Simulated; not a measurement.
Energy difference 2 R1 → P1, each structure at its B3LYP-D3(BJ)/def2-TZVP stationary point, reached from a drawn start (curvature not checked).
R1: H2O (SMILES O), charge 0, multiplicity 1.
P1, H4O2 (SMILES O.O) (charge 0, multiplicity 1, Z-matrix in Å and degrees):
```
O
H 1 0.9636
H 1 0.9636 2 105.72
H 1 1.9312 2 109.22 3 -117.41
O 4 0.9707 1 172.63 2 57.59
H 5 0.9617 4 105.40 1 180.00
```

P less R. No zero-point or thermal terms. One arrangement of each flexible species, with no search for the lowest. No counterpoise correction.

Correlated levels freeze the cores.

Programs: an electronic-structure code (Gaussian orbitals). All values are computed, each at the level named.

Total energies in hartree:

```tsv
structure	PBE/def2-TZVPPD	PBE0/def2-TZVPPD	CCSD(T)/aug-cc-pVTZ
R1	-76.383563	-76.383289	-76.342293
P1	-152.775201	-152.774486	-152.692888
```

### Question
Work out the reaction energy at each level in kcal/mol (1 hartree = 627.50947 kcal/mol), and say how far PBE/def2-TZVPPD lies from CCSD(T)/aug-cc-pVTZ.

### Answer
- PBE/def2-TZVPPD: (-152.775201) − 2 × (-76.383563) = -0.008075 hartree = -5.07 kcal/mol
- PBE0/def2-TZVPPD: (-152.774486) − 2 × (-76.383289) = -0.007908 hartree = -4.96 kcal/mol
- CCSD(T)/aug-cc-pVTZ: (-152.692888) − 2 × (-76.342293) = -0.008302 hartree = -5.21 kcal/mol
PBE/def2-TZVPPD less CCSD(T)/aug-cc-pVTZ: 0.14 kcal/mol. CCSD(T)/aug-cc-pVTZ is the level counted from, the highest shown, and no exact or measured value.

The program is an electronic-structure code.
